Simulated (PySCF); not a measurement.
Isomers of C4H8N2OSi2, one GFN2-xTB conformer each. Single-point energies are computed at PBE0/pcSseg-1 (PySCF, gas phase, no added dispersion term), electronic only.

```csv
SMILES,GFN2-xTB relative energy (kJ/mol)
C#CC#C[Si](N)(N)O[SiH3],0.0
N#CCCO[Si@H]([SiH3])C#N,133.1
```

Conformers: `[CH:1]#[C:2][C:3]#[C:4][Si:5]([NH2:6])([NH2:7])[O:8][SiH3:9]` with C4–Si5–N6–H -74° and 62°, C4–Si5–N7–H 55° and -169°, C4–Si5–O8–Si9 33°; `[N:1]#[C:2][CH2:3][CH2:4][O:5][Si@H:6]([SiH3:7])[C:8]#[N:9]` with C2–C3–C4–O5 -67°, C3–C4–O5–Si6 172°, C4–O5–Si6–Si7 177°.

Question: What does PBE0/pcSseg-1 give for the same structures?

Answer: 
```json
{"SMILES": "C#CC#C[Si](N)(N)O[SiH3]", "PBE0/pcSseg-1 E (Eh)": "-920.28160", "PBE0/pcSseg-1 (kJ/mol)": "0.0", "GFN2-xTB (kJ/mol)": "0.0", "point group": "C1"}
{"SMILES": "N#CCCO[Si@H]([SiH3])C#N", "PBE0/pcSseg-1 E (Eh)": "-920.24800", "PBE0/pcSseg-1 (kJ/mol)": "88.2", "GFN2-xTB (kJ/mol)": "133.1", "point group": "C1"}
```

Both levels put the same isomer lowest. As drawn, the lower has a C≡C bond and an N–H bond, which the higher lacks; the higher has a C≡N group and an Si–Si bond, which the lower lacks.

Question: Which frontier levels, dipoles and rotational constants go with these structures?

Answer: 
```tsv
SMILES	HOMO (eV, PBE0/pcSseg-1)	LUMO (eV)	dipole (D)	A, B, C (MHz)
C#CC#C[Si](N)(N)O[SiH3]	-7.32	-1.02	0.32	1447, 615.6, 489.8
N#CCCO[Si@H]([SiH3])C#N	-9.05	-1.39	1.02	1569, 646.3, 490.6
```

Run times: of two timed runs behind this (PBE0/pcSseg-1 NMR shielding; inputs of 17 atoms), the shorter took 36 s of wall time and the longer 81 s, on one thread of Arm Neoverse N1 (where recorded). Some hosts were shared with other jobs, which can slow a run.
